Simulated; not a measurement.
Th26+, configuration [Kr] 4d10 4f14 5s2 5p2.

Method: scalar-relativistic Kohn-Sham, SCAN, spin-polarised, spherical densities, finite nucleus; open shells are filled with parallel spins first (spin-orbit coupling, left out, can overturn this in heavy ions); meta-GGA in the generalised Kohn-Sham scheme; Fermi nuclear charge, rms radius 5.7848 fm; computed with a radial shooting solver on a logarithmic mesh with Libxc functionals.

Energy parts (hartree):
part                       energy
total                 -26158.7562
kinetic                30501.2749
electron-nucleus      -64368.2266
Hartree                 8137.4101
exchange-correlation    -429.2146

Orbitals (lengths in bohr, moments of r in powers of bohr; <r^-3> diverges for s and p1/2):
| orbital | occ. | eigenvalue (hartree) | <1/r> | <r^-3> | <r^2> |
|---|---|---|---|---|---|
| 1s up | 1 | -4068.825 | 117.9 | - | 0.0002786 |
| 1s down | 1 | -4068.802 | 117.9 | - | 0.0002786 |
| 2s up | 1 | -776.0610 | 27.82 | - | 0.004168 |
| 2s down | 1 | -776.0462 | 27.82 | - | 0.004168 |
| 2p up | 3 | -653.7743 | 23.50 | 43340 | 0.003686 |
| 2p down | 3 | -653.7521 | 23.50 | 43340 | 0.003686 |
| 3s up | 1 | -213.0900 | 10.29 | - | 0.02663 |
| 3s down | 1 | -213.0725 | 10.29 | - | 0.02663 |
| 3p up | 3 | -178.7660 | 9.064 | 10460 | 0.02833 |
| 3p down | 3 | -178.7459 | 9.063 | 10460 | 0.02832 |
| 3d up | 5 | -147.8950 | 8.424 | 1183 | 0.02357 |
| 3d down | 5 | -147.8722 | 8.424 | 1183 | 0.02357 |
| 4s up | 1 | -71.31737 | 4.498 | - | 0.1225 |
| 4s down | 1 | -71.29403 | 4.494 | - | 0.1225 |
| 4p up | 3 | -59.96006 | 3.995 | 2759 | 0.1412 |
| 4p down | 3 | -59.94055 | 3.994 | 2755 | 0.1411 |
| 4d up | 5 | -48.13662 | 3.623 | 286.7 | 0.1528 |
| 4d down | 5 | -48.10491 | 3.625 | 286.8 | 0.1525 |
| 4f up | 7 | -35.56403 | 3.299 | 64.53 | 0.1492 |
| 4f down | 7 | -35.51700 | 3.304 | 64.74 | 0.1484 |
| 5s up | 1 | -32.04247 | 2.170 | - | 0.4678 |
| 5s down | 1 | -31.80263 | 2.180 | - | 0.4658 |
| 5p up | 2 | -28.05574 | 1.958 | 817.9 | 0.5496 |

The highest occupied level is 5p up at -763.44 eV. For comparison, the ionisation energy in NIST's Atomic Spectra Database is 830 eV (theoretical). In exact Kohn-Sham theory the highest level is minus the ionisation energy, but local and semilocal functionals leave it too shallow, through self-interaction and a potential that decays too fast; potentials with the right tail come closer. The electron density at the nucleus is 5.727e+06 e/bohr^3 (large components only). The spin density at the nucleus is -15.58 e/bohr^3 (1s -10.67, 2s 5.00, 3s 22.51, 4s 44.25, 5s -76.66). Summed over all electrons, <r^2> = 7.224 bohr^2, which gives a Langevin (diamagnetic) susceptibility term of -5.72 x 10^-6 cm^3/mol. Spin moment in Bohr magnetons: 2.

Empty levels of this run are not shown, since the potential may be unsettled where no density lies.

Run time: the run behind this took 0.33 s of wall time on one thread (processor not recorded).
